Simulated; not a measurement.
All-electron atom: Am83+ in [Ne] 3s2. Method: scalar-relativistic Kohn-Sham, r2SCAN, spin-polarised, spherical densities, finite nucleus; meta-GGA in the generalised Kohn-Sham scheme; Fermi nuclear charge, rms radius 5.9048 fm; computed with a radial shooting solver on a logarithmic mesh with Libxc functionals.

Unscreened Slater integrals over Kohn-Sham orbitals (hartree). They are taken over the spin-up orbitals. Empty in this configuration: 3p.

F0(3s,3s): 6.8448
F0(3s,2p): 8.9105
G1(3s,2p): 0.96693
F0(3s,2s): 8.8219
G0(3s,2s): 0.79004
F0(3s,1s): 10.521
G0(3s,1s): 0.61347
F0(3s,3p): 6.8010
G1(3s,3p): 4.4136
F0(2p,2p): 18.055
F2(2p,2p): 8.4792
F0(2p,2s): 17.262
G1(2p,2s): 10.076
F0(2p,1s): 24.775
G1(2p,1s): 4.6433
F0(2p,3p): 8.9678
F2(2p,3p): 2.3548
G0(2p,3p): 0.95867
G2(2p,3p): 1.0638
F0(2s,2s): 16.816
F0(2s,1s): 24.143
G0(2s,1s): 2.6515
F0(2s,3p): 8.8066
G1(2s,3p): 0.76714
F0(1s,1s): 74.073
F0(1s,3p): 10.542
G1(1s,3p): 1.2105
F0(3p,3p): 6.7754
F2(3p,3p): 3.3598

The run behind this took 0.1 s of wall time on one thread (processor not recorded).
